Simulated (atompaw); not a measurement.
# PBEsol PAW (atompaw) dataset for technetium, scalar-relativistic all-electron reference.

Input for atompaw 4.2.0.5:

```
Tc 43
GGA-PBESOL scalarrelativistic loggrid 1500 logderivrange -8 5 326
5 5 4 0 0 0
5 0 1.5
5 1 0
4 2 5
0 0 0
c
c
c
v
v
c
c
v
v
c
v
2
2.25 1.85 2.05 1.75
n
n
y
1.65
n
bloechl besselshape
3 0 troulliermartins
PWSCFOUT
UPFDX 0.0125d0 UPFXMIN -7.d0 UPFZMESH 43.d0
END
```

Command:

```bash
atompaw < Tc.input > Tc.log
```

Resulting log (summary file):

```
Completed calculations for Tc (AE)

 Exchange-correlation type: GGA, Perdew-Burke-Ernzerhof modified (PBEsol)

 Radial integration grid is logarithmic
 r0 =   2.0011262E-04 h =   8.6048428E-03   n =      1500 rmax =   8.0000000E+01

 Scalar relativistic calculation

 AEatom converged in  36 iterations
   nz     =  43.00
   delta  =       3.412874303722E-17

 All Electron Orbital energies:
  n  l      occupancy      energy
  1  0      2.0000000E+00 -1.5331548E+03
  2  0      2.0000000E+00 -2.1898011E+02
  3  0      2.0000000E+00 -3.8344117E+01
  4  0      2.0000000E+00 -5.6561379E+00
  5  0      1.5000000E+00 -6.0038228E-01
  2  1      6.0000000E+00 -1.9605165E+02
  3  1      6.0000000E+00 -3.0819086E+01
  4  1      6.0000000E+00 -3.5976231E+00
  5  1      0.0000000E+00 -2.9371013E-01
  3  2      1.0000000E+01 -1.8631902E+01
  4  2      5.0000000E+00 -7.5401690E-01

 Total energy
   Total                    :    -8566.44358363399078

 ---
 Completed calculations for Tc (SC)

 Exchange-correlation type: GGA, Perdew-Burke-Ernzerhof modified (PBEsol)

 Radial integration grid is logarithmic
 r0 =   2.0011262E-04 h =   8.6048428E-03   n =      1500 rmax =   8.0000000E+01

 Scalar relativistic calculation

 SCatom converged in   1 iterations
   nz     =  43.00
   delta  =       8.325720280929E-17

 Valence Electron Orbital energies:
  n  l      occupancy      energy
   4  0      2.0000000E+00 -5.6561379E+00
   5  0      1.5000000E+00 -6.0038228E-01
   4  1      6.0000000E+00 -3.5976231E+00
   5  1      0.0000000E+00 -2.9371013E-01
   4  2      5.0000000E+00 -7.5401690E-01

 Total energy
   Total                    :    -8566.44358363609535
   Valence                  :     -390.68220364993556

 PAW parameters:
       lmax =            2
         rc =    2.2500004942791465
        irc =         1085
   rc_shape =    1.8619146836621856
    rc_vloc =    2.0644709928851461
    rc_core =    1.7530634242823873
   Vloc: Norm-conserving Troullier-Martins with l= 3;e=   0.0000E+00
   Projector type: Bloechl + Gram-Schmidt ortho.
   Bessel compensation charge shape zeroed at   1.8619E+00

 Number of basis functions     6
 No.   n  nodes  l      Energy         Cp coeff         Occ
  1    4    3    0   -0.5656138E+01 -0.8653992E+01  0.2000000E+01
  2    5    4    0   -0.6003823E+00 -0.1158633E+02  0.1500000E+01
  3    4    2    1   -0.3597623E+01 -0.5066025E+01  0.6000000E+01
  4    5    3    1   -0.2937101E+00 -0.6343838E+01  0.0000000E+00
  5    4    1    2   -0.7540169E+00 -0.2402908E+01  0.5000000E+01
  6  999    2    2    0.1650000E+01 -0.2579933E+01  0.0000000E+00

 Eigenvalues of overlap operator (in the basis of projectors):
    1        1.70748098E-01
    2        4.24247301E-01
    3        5.26200970E-01
    4        2.39718776E+00
    5        4.97865100E+00
    6        1.14598775E+01

 Orbital leakage outside PAW augmentation regions
   orb  is_core?  %out_of_sphere
   1 0    T           0.00
   2 0    T           0.00
   3 0    T           0.00
   4 0    F           0.59
   5 0    F          79.71
   2 1    T           0.00
   3 1    T           0.00
   4 1    F           1.96
   5 1    F          92.61
   3 2    T           0.00
   4 2    F          20.10

 Summary of PAW energies
   Total valence energy     :   -390.68220581750336
   Smooth energy            :     48.99216573933683
   One center               :   -439.67437155684019
   Smooth kinetic           :     79.52759359745302
   Vloc energy              :    -30.42928516614135
   Smooth exch-corr         :    -29.20174463722864
   One-center xc            :   -222.48023555276026
```

The run took about 3.7 s on one core of a shared server CPU.
